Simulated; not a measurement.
Consider the formal exchange of groups at the Sb–O bond: `C#C[O][SbH2]` + `O=CBCl` → `Cl[BH][SbH2]` + `C#COC=O`.

Calculated with an electronic-structure code (gas phase, PBE0-D4/def2-TZVP geometries, no zero-point term in ΔE). CCSD(T)/CBS adds triple-zeta CCSD(T) − MP2 to the extrapolated MP2 energy (def2 sets, frozen cores). This one scheme is used for every species. DFT in def2-TZVPP. HSE06 is defined as in plane-wave codes. Elements past krypton have def2 core potentials. For Sb outer-core shells are correlated without core-valence functions, which leaves a few kJ/mol of doubt a bond. Each species was taken in one conformer, which may not be the lowest.

```csv
level,ΔE (eV)
BHLYP-D4,-0.07
B2PLYP,-0.10
BLYP,-0.01
r2SCAN,-0.20
HSE06,-0.24
LC-ωPBE,-0.18
RPA@PBE/def2-TZVPP,-0.09
HF/CBS(def2),0.00
```

What does CCSD(T)/CBS give? (An estimate is asked.)

The program gave: -0.12 eV. The listed levels differ from it by 0.05, 0.02, 0.11, -0.08, -0.12, -0.06, 0.03, 0.12 eV.

Largest T1 diagnostic among the species: 0.016.

Leaving LDA and LC-ωPBE aside and taking each functional with its dispersion term where it has one, the values, not all of them listed here, spread over 0.24 eV, from PBE-QIDH to BLYP-D4. LDA lies −0.21 eV from PBE without D4. In def2-TZVPP, CCSD(T) changes the Hartree–Fock value by −0.13 eV (the triples alone add −0.02 eV) and MP2 changes it by −0.17 eV. From r2SCAN to r2SCAN0 (25 % exact exchange), in def2-TZVPP and without D4, ΔE moves by −0.04 eV.

CCSD(T)/CBS has its own doubt, a few kJ/mol and more with outer-core shells, so smaller differences from it don't rank the levels.

Wall times of runs on species here (6 to 7 atoms): BLYP-D4/def2-TZVPP single point (4 runs), 1.1 to 4.1 s each; PBE0-D4/def2-TZVPP single point (4 runs), 1.5 to 3.6 s each; PBE0-D4/def2-TZVP relaxation (4 runs), 17 to 49 s each; PBE0-D4/def2-TZVP vibrational analysis (3 runs), 43 to 75 s each. They ran on 2 threads of various AMD EPYC, Arm Neoverse and Intel Xeon processors (where recorded). Some hosts were shared with other jobs. The program was a development build.
